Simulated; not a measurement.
Start from `[BH2][Al]([CH3])[SiH2]F` and change one atom or group to get `[BH2][Al]([CH3])[CH2]C`.

PBE0-D4/def2-TZVP geometries, multiplicity 1. Each molecule was computed in one conformer, which needn't be the lowest.

```json
{"property": "size of the dipole moment (ωB97M-V/def2-TZVPP) / D", "`[BH2][Al]([CH3])[SiH2]F`": "2.39"}
{"property": "HOMO–LUMO gap (PBE/def2-TZVPP) / eV", "`[BH2][Al]([CH3])[SiH2]F`": "2.55"}
{"property": "HOMO energy (PBE0/def2-TZVPP) / eV", "`[BH2][Al]([CH3])[SiH2]F`": "-6.99"}
{"property": "LUMO energy (PBE/def2-TZVPP) / eV", "`[BH2][Al]([CH3])[SiH2]F`": "-3.37"}
{"property": "HOMO energy (B3LYP/def2-TZVPP) / eV", "`[BH2][Al]([CH3])[SiH2]F`": "-6.82"}
{"property": "HOMO energy (ωB97M-V/def2-TZVPP) / eV", "`[BH2][Al]([CH3])[SiH2]F`": "-8.98"}
```

Question: What does the change do to each property? (An estimate is asked.)

Answer: the program gave:
```json
{"property": "size of the dipole moment (ωB97M-V/def2-TZVPP) / D", "`[BH2][Al]([CH3])[CH2]C`": "0.50", "shift": "-1.89"}
{"property": "HOMO–LUMO gap (PBE/def2-TZVPP) / eV", "`[BH2][Al]([CH3])[CH2]C`": "2.62", "shift": "0.07"}
{"property": "HOMO energy (PBE0/def2-TZVPP) / eV", "`[BH2][Al]([CH3])[CH2]C`": "-6.85", "shift": "0.14"}
{"property": "LUMO energy (PBE/def2-TZVPP) / eV", "`[BH2][Al]([CH3])[CH2]C`": "-3.07", "shift": "0.30"}
{"property": "HOMO energy (B3LYP/def2-TZVPP) / eV", "`[BH2][Al]([CH3])[CH2]C`": "-6.67", "shift": "0.15"}
{"property": "HOMO energy (ωB97M-V/def2-TZVPP) / eV", "`[BH2][Al]([CH3])[CH2]C`": "-9.01", "shift": "-0.03"}
```

With PBE0 the HOMO rises by 0.14 eV and the LUMO rises by 0.34 eV, so the gap widens by about 0.20 eV. PBE moves the HOMO by 0.22 eV and ωB97M-V by -0.03 eV. Dipoles are sizes alone; their direction can turn.

B3LYP here is the variant with VWN-RPA as its local correlation; programs differ in this.

Wall times of runs on species here (12 to 15 atoms): PBE0-D4/def2-TZVPP single point (2 runs), 1.9 to 3.7 s each; B97M-V/def2-TZVPP single point, 4.3 s; wB97M-V/def2-TZVPP single point (2 runs), 6.5 to 16 s each; PBE0-D4/def2-TZVP relaxation (2 runs), 26 to 60 s each; PBE0-D4/def2-TZVP vibrational analysis, 93 s. They ran on 4 threads of Arm Neoverse V1 or Intel Xeon Platinum 8581C. The hosts were shared with other jobs. The program was a development build.
